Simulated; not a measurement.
Values are calculated unless marked as measured or tabulated.
The tennessine ion Ts6+, 111 electrons, occupied as [Hg] 5f14 6p5 6d10 7s2 (not the ground configuration).

Level of theory: scalar-relativistic Kohn-Sham, PBEsol, spin-polarised, spherical densities, finite nucleus; open shells are filled with parallel spins first (spin-orbit coupling, left out, can overturn this in heavy ions); Fermi nuclear charge, rms radius 6.13 fm (estimated from 0.836 A^(1/3) + 0.57 fm) (a radial shooting solver on a logarithmic mesh with Libxc functionals).

Energy parts (eV):
part                       energy
total                 -1438562.56
kinetic                1987885.17
electron-nucleus      -3900968.10
Hartree                 494370.37
exchange-correlation    -19849.99

Orbitals (lengths in bohr, moments of r in powers of bohr):
orbital  occ.  eigenvalue (eV)      <r^2>   <1/r>      <r^4>
1s up       1        -217281.7  0.0001193   211.6  4.636e-08
1s down     1        -217281.5  0.0001193   211.6  4.636e-08
2s up       1        -45332.29   0.001724   49.89  5.451e-06
2s down     1        -45332.21   0.001724   49.89  5.451e-06
2p up       3        -32890.99   0.001900   33.37  7.367e-06
2p down     3        -32890.90   0.001900   33.37  7.367e-06
3s up       1        -12346.32    0.01135   17.50  0.0001968
3s down     1        -12346.24    0.01135   17.50  0.0001968
3p up       3        -9048.969    0.01423   13.09  0.0003176
3p down     3        -9048.894    0.01423   13.09  0.0003176
3d up       5        -7234.080    0.01228   11.66  0.0002612
3d down     5        -7234.007    0.01228   11.66  0.0002612
4s up       1        -3669.149    0.05060   7.609   0.003649
4s down     1        -3669.046    0.05060   7.609   0.003649
4p up       3        -2604.580    0.06631   5.984   0.006338
4p down     3        -2604.475    0.06631   5.984   0.006337
4d up       5        -1915.868    0.07174   5.322   0.007746
4d down     5        -1915.757    0.07174   5.322   0.007746
4f up       7        -1300.969    0.06408   4.944   0.006835
4f down     7        -1300.864    0.06408   4.944   0.006834
5s up       1        -1056.905     0.1917   3.624    0.05079
5s down     1        -1056.705     0.1917   3.624    0.05079
5p up       3        -697.7994     0.2640   2.893    0.09744
5p down     3        -697.6123     0.2639   2.893    0.09737
5d up       5        -442.1503     0.3342   2.479     0.1615
5d down     5        -441.9160     0.3339   2.480     0.1612
5f up       7        -211.5607     0.4479   2.072     0.3186
5f down     7        -211.1970     0.4470   2.074     0.3173
6s up       1        -276.9626     0.7449   1.702     0.7645
6s down     1        -276.2119     0.7443   1.703     0.7637
6p up       3        -172.6581      1.143   1.313      1.829
6p down     2        -171.8097      1.145   1.312      1.838
6d up       5         -98.1554      1.848   1.009      4.980
6d down     5         -97.5354      1.859   1.005      5.048
7s up       1         -86.5489      3.197  0.7684      14.01
7s down     1         -86.3523      3.209  0.7663      14.11

The highest occupied level is 7s down at -86.352 eV. The density falls to 0.001 e/bohr^3 at r = 3.07 bohr. The electron density at the nucleus is 6.508e+07 e/bohr^3 (large components only). Spin moment in Bohr magnetons: 1.

Timing: the run behind this took 0.48 s (wall time) on one thread (processor not recorded).
